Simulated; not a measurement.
`C[SiH2][CH2][SbH2]` + H₂O → `[OH][SbH2]` + `C[SiH2]C` at 600 K and 1 bar (formal hydrolysis of the Sb–C bond).

Computed with an electronic-structure code on PBE0-D4/def2-TZVP structures; ΔE is electronic, products minus reactants. CCSD(T)/CBS is the MP2 limit (def2-TZVPP, def2-QZVPP) plus CCSD(T) − MP2 in def2-TZVPP, frozen cores. This one scheme is used for every species. Elements past krypton have def2 core potentials. For Sb outer-core shells are correlated without core-valence functions, which leaves a few kJ/mol of doubt a bond. Each species was taken in one conformer, which may not be the lowest.

```tsv
species	CCSD(T)/CBS energy (Eh)	H − E (kJ/mol)	S (J/(mol·K))
`C[SiH2][CH2][SbH2]`	-610.61454	319.4	490.4
H₂O	-76.37941	76.8	212.8
`[OH][SbH2]`	-316.98030	103.5	324.2
`C[SiH2]C`	-370.01595	290.4	379.7
```

H − E and S are ideal-gas, rigid-rotor, harmonic terms from PBE0-D4/def2-TZVP, for one conformer and one mirror image of each species. 1 Eh = 2625.50 kJ/mol, R = 8.31446 J/(mol·K).

Q: By hand: ΔE, ΔH, ΔS and ΔG.

A: ΔE = (-316.98030) + (-370.01595) − (-610.61454) − (-76.37941) = -0.00230 Eh = -6.0 kJ/mol. Δ(H − E) = 103.5 + 290.4 − 319.4 − 76.8 = -2.3, so ΔH = -8.3 kJ/mol. ΔS = 324.2 + 379.7 − 490.4 − 212.8 = 0.7 J/(mol·K). ΔG = -8.3 − 600 × (0.7)/1000 = -8.7 kJ/mol.

Q: By hand: the equilibrium constant, and the temperature at which ΔG would vanish if ΔH and ΔS stayed fixed.

A: log₁₀ K = −ΔG/(RT ln 10) = 0.8. ΔH and −TΔS have one sign here, so there is no such temperature. One of them is within its doubt of zero, so this could turn.

The number of gas molecules stays the same, so ΔS is small and ΔH decides. A doubt of 5 kJ/mol in ΔE shifts log₁₀ K by 0.4 here. Other conformers and mirror images would add mixing entropy, several J/(mol·K) or more a flexible species. Modes under 60 cm⁻¹, often nearly free rotors, make the harmonic entropy too high. These are equilibria of isolated gas molecules and say nothing of rates. Largest T1 diagnostic: 0.014 (customary marks: 0.02 for closed shells, 0.045 for open ones).

Wall times of runs on species here (3 to 13 atoms): CCSD(T)/def2-QZVPP single point, 1.4 s on 2 threads; PBE0-D4/def2-TZVPP single point (4 runs), 0.2 to 2.8 s each on 2 to 4 threads; PBE0-D4/def2-TZVP relaxation (4 runs), 0.8 to 96 s each on 2 to 4 threads; MP2/def2-QZVPP single point (3 runs), 4.6 to 22 s each on 2 to 4 threads; CCSD(T)/def2-TZVPP single point (4 runs), 0.3 s to 2.8 min each on 2 to 4 threads; PBE0-D4/def2-TZVP vibrational analysis (4 runs), 0.8 s to 2.6 min each on 2 to 4 threads. They ran on Arm Neoverse V1 or Intel Xeon Platinum 8488C (where recorded). Some hosts were shared, so the times are rough. The program was a development build.
